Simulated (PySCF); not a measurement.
**How methods differ on the ionisation energy of Rn(51+)**

Rn(51+) [Ar] 3d10 4s2 4p5 (2P) → Rn(52+) [Ar] 3d10 4s2 4p4 (3P), as a difference of total energies. Calculation: PySCF 2.14, in an uncontracted even-tempered set (17 s from 6.6 bohr⁻², ratio 2.5; 11 p from 8.6 bohr⁻², ratio 2.5; 8 d from 15 bohr⁻², ratio 2.5; 4 f from 45 bohr⁻², ratio 2.7; 4 g from 67 bohr⁻², ratio 2.7); the non-relativistic Hamiltonian (point nucleus). Correlated levels: outer shells: [Ne] frozen; virtual orbitals above 40 to 60 times the deepest correlated orbital energy dropped. The calculations carry no spin-orbit coupling.

```tsv
method	ionisation energy (eV)
UHF	2954.6
LDA	2958.2
PBE	2957.4
PBE0	2957.2
r2SCAN	2957.2
MN15	2964.0
r2SCANh	2957.1
MP2 (outer shells)	2956.2
SCS-MP2 (outer shells)	2956.0
```

Spin-orbit coupling is strong in these open shells (close to jj coupling). The scalar numbers leave it out and a first-order estimate fails, so it can dominate the gap to the real levels.

The gap to the reference is mostly relativistic.

For comparison: 3010 ± 4 eV (theoretical estimate listed by NIST; NIST Atomic Spectra Database, ionization energies).
